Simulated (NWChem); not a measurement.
Molecule: BNH₅F; SMILES of its parts BF.N

```xyz
8

B     -0.6615     0.2902     0.0000
H     -1.3032     0.2089     1.0284
H     -1.3024     0.2086    -1.0289
F      0.3334     1.2665     0.0002
N      0.2349    -1.1518     0.0007
H      0.8357    -1.1945    -0.8242
H     -0.3705    -1.9734     0.0027
H      0.8378    -1.1921     0.8242
```
Atoms are numbered in this order, from 1.

Level: B3LYP/6-31G* (spherical d) (NWChem), optimised geometry, unscaled harmonic frequencies. 

### Question
List the harmonic frequencies with IR intensities, and the thermochemistry.

### Answer
```json
[
 {"frequency (cm⁻¹)": "182", "IR intensity (km/mol)": "0.4"},
 {"frequency (cm⁻¹)": "305", "IR intensity (km/mol)": "11.1"},
 {"frequency (cm⁻¹)": "549", "IR intensity (km/mol)": "35.4"},
 {"frequency (cm⁻¹)": "622", "IR intensity (km/mol)": "1.7"},
 {"frequency (cm⁻¹)": "805", "IR intensity (km/mol)": "34.0"},
 {"frequency (cm⁻¹)": "1022", "IR intensity (km/mol)": "5.9"},
 {"frequency (cm⁻¹)": "1051", "IR intensity (km/mol)": "41.1"},
 {"frequency (cm⁻¹)": "1068", "IR intensity (km/mol)": "70.1"},
 {"frequency (cm⁻¹)": "1206", "IR intensity (km/mol)": "156.9"},
 {"frequency (cm⁻¹)": "1311", "IR intensity (km/mol)": "161.4"},
 {"frequency (cm⁻¹)": "1348", "IR intensity (km/mol)": "167.8"},
 {"frequency (cm⁻¹)": "1689", "IR intensity (km/mol)": "29.6"},
 {"frequency (cm⁻¹)": "1706", "IR intensity (km/mol)": "27.5"},
 {"frequency (cm⁻¹)": "2477", "IR intensity (km/mol)": "166.6"},
 {"frequency (cm⁻¹)": "2509", "IR intensity (km/mol)": "315.5"},
 {"frequency (cm⁻¹)": "3437", "IR intensity (km/mol)": "4.8"},
 {"frequency (cm⁻¹)": "3552", "IR intensity (km/mol)": "25.5"},
 {"frequency (cm⁻¹)": "3568", "IR intensity (km/mol)": "27.6"}
]
```

The zero-point energy is 40.6 kcal/mol, the thermal correction to the enthalpy at 298.15 K (with zero-point energy) is 43.9 kcal/mol and the heat capacity Cv is 13.8 cal/(mol K). The entropy at 298.15 K and 1 atm (symmetry number 1) comes out as 65.4 cal/(mol K). The dipole moment is 5.65 D.

Rigid rotor and harmonic oscillator.
